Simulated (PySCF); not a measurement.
In(NCMe)F3, C2H3F3InN.
Bonds: In1–N2, In1–F8, In1–F9, In1–F10, N2–C3, C3–C4. Hydrogens: H5, H6, H7 on C4.

Method: PBE0-D3(BJ)/def2-SVP geometry optimisation, gas phase, def2 core potentials past Kr in PySCF; density fitting, grid level 1; the optimiser is geomeTRIC in internal coordinates, started from a GFN2-xTB structure with every atom displaced at random (about 0.03 Å).

Step 0: E = -16917.6454 eV
```
atom  x, y, z in Å  |  force x, y, z in eV/Å
In1     0.0740   -0.0727   -2.4963   -0.938   2.203  -0.580
N2     -0.0255    0.0020   -0.3197   -0.250  -0.061  -2.753
C3     -0.0698   -0.0016    0.8048    1.282   0.080   3.612
C4      0.0895    0.0009    2.2399   -4.690  -0.876  -0.351
H5     -1.0462   -0.0614    2.5812    2.117   0.121  -0.132
H6      0.4637    0.9118    2.6134    0.890   1.399   0.490
H7      0.5603   -0.8884    2.6074    0.691  -0.675   0.215
F8      1.9989    0.0202   -2.6876    0.355  -0.050  -0.158
F9     -0.9584    1.6955   -2.6755    0.880  -1.464  -0.062
F10    -0.9617   -1.6828   -2.6632   -0.337  -0.677  -0.281
```

Step 1: E = -16918.1401 eV
```
atom  x, y, z in Å  |  force x, y, z in eV/Å
In1     0.0544   -0.0469   -2.5518    0.002  -0.198  -0.097
N2      0.0013    0.0060   -0.2816   -0.102  -0.091   0.151
C3     -0.0299   -0.0010    0.8686    0.458   0.051   0.164
C4      0.0273   -0.0036    2.3142   -1.160  -0.091  -0.016
H5     -1.0159   -0.0611    2.6917    0.273   0.028  -0.061
H6      0.4520    0.9351    2.6860    0.290  -0.022   0.024
H7      0.5439   -0.9003    2.6746    0.288   0.074   0.027
F8      1.9877    0.0544   -2.8257   -0.078  -0.114  -0.003
F9     -0.9050    1.6272   -2.7741   -0.156   0.254  -0.141
F10    -0.9912   -1.6865   -2.7975    0.185   0.108  -0.047
```

Step 2: E = -16918.1813 eV
```
atom  x, y, z in Å  |  force x, y, z in eV/Å
In1     0.0485   -0.0386   -2.5672   -0.190   0.320  -0.008
N2      0.0157    0.0002   -0.2589   -0.021  -0.062   0.259
C3     -0.0084   -0.0056    0.8943    0.076   0.032  -0.239
C4      0.0002   -0.0067    2.3401    0.064   0.014  -0.072
H5     -1.0228   -0.0614    2.7221   -0.230  -0.003   0.024
H6      0.4613    0.9245    2.7041    0.066  -0.109   0.009
H7      0.5526   -0.8876    2.6997    0.078   0.098   0.025
F8      1.9772    0.0322   -2.8526    0.000  -0.073   0.013
F9     -0.9267    1.6442   -2.8356    0.097  -0.188   0.000
F10    -0.9729   -1.6781   -2.8415    0.060  -0.028  -0.011
```

Question: Estimate the geometry and energy of step 3. (The exact step hangs on the optimiser's Hessian estimate; all steps are aligned on step 2, rigid shifts and turns removed.)

Answer: E = -16918.1893 eV, largest force 0.100 eV/Å
```
atom  x, y, z in Å  |  force x, y, z in eV/Å
In1     0.0416   -0.0236   -2.5707   -0.029   0.073   0.062
N2      0.0236    0.0000   -0.2539    0.006  -0.041   0.051
C3      0.0053   -0.0060    0.8981   -0.020   0.022  -0.094
C4     -0.0055   -0.0076    2.3433    0.070   0.003   0.014
H5     -1.0383   -0.0617    2.7168    0.006   0.005  -0.033
H6      0.4693    0.9144    2.7115   -0.024  -0.027   0.009
H7      0.5604   -0.8771    2.7098   -0.017   0.020   0.014
F8      1.9709    0.0153   -2.8499    0.031  -0.041   0.006
F9     -0.9392    1.6388   -2.8477   -0.032   0.063  -0.020
F10    -0.9635   -1.6692   -2.8529    0.007  -0.077  -0.008
```

The energy changes by -0.0079 eV. The first-order estimate −F·Δx gives -0.0153 eV and the mean of the old and new forces, exact on a quadratic surface, -0.0082 eV. The step makes an angle of 61° with the force vector and moves no atom by more than 0.018 Å.

The cost below is that of the whole optimisation. Time: 52 s; peak memory 0.51 GiB. Hardware: Arm Neoverse V1, one thread, shared host with 32 logical CPUs at a one-minute load of 14.
